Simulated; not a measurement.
Results of a calculation; reference values are marked as such.
Question: All-electron atom: U76+ in [Ne] 3s2 3p4. Level of theory: non-relativistic Kohn-Sham, TPSS, spin-polarised, spherical densities, point nucleus; open shells are filled with parallel spins first (spin-orbit coupling, left out, can overturn this in heavy ions); meta-GGA in the generalised Kohn-Sham scheme; relativity is left out, which matters for an element this heavy (a radial shooting solver on a logarithmic mesh with Libxc functionals). Some entries of the table are withheld. Estimate them.

orbital  occ.  eigenvalue (hartree)  <r> (bohr)  <1/r> (bohr^-1)
1s up       1             -3940.725     0.01643            91.47
1s down     1             -3940.392     0.01643            91.47
2s up       1             -877.2361     0.06800            21.95
2s down     1             -877.0664     0.06799            21.95
2p up       3             -859.1942     0.05733            21.93
2p down     3             -858.8757     0.05733            21.92
3s up       1             -364.3283      0.1590            9.322
3s down     1             -363.3083      0.1591            9.308
3p up       3             -357.2246      0.1495            9.272
3p down     1             -356.1809      0.1496            9.265
3d up       0             -346.3022         (1)            9.164
3d down     0             -345.4915         (2)            9.172
4s up       0             -197.6022      0.2905            5.088
4s down     0             -197.2754      0.2907            5.084

Answer: 
(1) 3d up <r> (bohr): 0.1280
(2) 3d down <r> (bohr): 0.1279

Time and hardware: the calculation behind this took 0.09 s (wall time) on one thread (processor not recorded).
